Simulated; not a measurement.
Q: Neutral flerovium, 114 electrons, occupied as [Rn] 5f14 6d10 7s2 7p2 (a chosen configuration; the ground configuration is not known). Method: Dirac Kohn-Sham, XLYP, spin-unpolarised, spherical densities, finite nucleus; open shells fill j = l - 1/2 first; Fermi nuclear charge, rms radius 6.1 fm (estimated from 0.836 A^(1/3) + 0.57 fm); computed with a radial shooting solver on a logarithmic mesh with Libxc functionals. Some entries of the table are withheld. Estimate them.

orbital  occ.  eigenvalue (hartree)  <1/r> (bohr^-1)
1s1/2       2             -7384.468            194.8
2s1/2       2             -1513.603            52.58
2p1/2       2             -1478.689            53.63
2p3/2       4             -1037.078            29.38
3s1/2       2             -407.1489            18.30
3p1/2       2                   (1)            18.45
3p3/2       4                   (2)            12.00
3d3/2       4             -253.2272            11.90
3d5/2       6             -235.3685            10.98
4s1/2       2             -117.2505            7.752
4p1/2       2             -108.2815            7.709
4p3/2       4             -77.59985            5.522
4d3/2       4                   (3)            5.355
4d5/2       6                   (4)            5.027
4f5/2       6             -40.13438            4.816
4f7/2       8             -38.69825            4.694
5s1/2       2             -30.89175            3.582
5p1/2       2             -26.81542            3.490
5p3/2       4             -17.91773            2.643
5d3/2       4             -11.93945            2.442
5d5/2       6             -10.69634            2.306
6s1/2       2              -5.80144            1.606
6p1/2       2              -4.29012            1.498
5f5/2       6              -3.60719            1.949
5f7/2       8              -3.33626            1.898
6p3/2       4              -2.35787            1.132
6d3/2       4                   (5)           0.8719
7s1/2       2              -0.48055           0.5843
6d5/2       6                   (6)           0.8028
7p1/2       2              -0.17947           0.4533
7p3/2       0              -0.05528           0.2832

A: 
(1) 3p1/2 eigenvalue (hartree): -389.2205
(2) 3p3/2 eigenvalue (hartree): -282.1343
(3) 4d3/2 eigenvalue (hartree): -63.48543
(4) 4d5/2 eigenvalue (hartree): -58.63233
(5) 6d3/2 eigenvalue (hartree): -0.62137
(6) 6d5/2 eigenvalue (hartree): -0.46465

Time and hardware: the calculation behind this took 2.9 s of wall time on one thread (processor not recorded).
